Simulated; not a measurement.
Reaction (ligand exchange at the Si–S bond): `C[Si@@H](Cl)S[Si@@H](F)Cl` + `C[SeH]` → `C[Se][SiH](F)Cl` + `C[SiH](S)Cl`

Computed with an electronic-structure code on PBE0-D4/def2-TZVP structures; ΔE is electronic, products minus reactants. CBS: MP2 limit from def2 TZ/QZ plus the TZ coupled-cluster correction, frozen cores. DFT in def2-TZVPP. For Se outer-core shells are correlated without core-valence functions, which leaves a few kJ/mol of doubt a bond. Scalar relativity is left out up to krypton. One conformer a species, not always the lowest.

Task: Is it downhill or uphill in electronic energy at CCSD(T)/CBS, and by how much? (Best estimate.)

Result: the program gave: Uphill: ΔE = +5.6 kJ/mol.

Task: What do these levels give: PBE-D4, PBE0-D4, ωB97M-V, B2PLYP, PBE, CCSD/def2-TZVPP? (An estimate is asked.)

Result: Computed: PBE-D4 6.9, PBE0-D4 7.8, ωB97M-V 9.2, B2PLYP 4.9, PBE 2.8, CCSD/def2-TZVPP 6.5 kJ/mol.

Largest T1 diagnostic among the species: 0.011.

The D4 term adds +6.4 kJ/mol with B3LYP and +3.8 kJ/mol with PBE0; it sums over pairs of atoms, weighted by their polarisabilities, and B3LYP, whose exchange is more repulsive, gets the larger term. In def2-TZVPP, CCSD(T) changes the Hartree–Fock value by +3.6 kJ/mol (the triples alone add +1.0 kJ/mol) and MP2 changes it by +4.0 kJ/mol.

B3LYP here is the variant with VWN-RPA as its local correlation; programs differ in this.

Wall-clock times of runs on species here (6 to 12 atoms): PBE-D4/def2-TZVPP single point (4 runs), 1.6 to 4.8 s each on 2 to 4 threads, plus one NVIDIA H100 GPU for one of the runs; PBE0-D4/def2-TZVP vibrational analysis (3 runs), 43 s to 5.1 min each on 2 to 4 threads. The processor was AMD EPYC 7R13 (where recorded). Some hosts and some GPUs were shared, so the times are rough. The program was a development build.
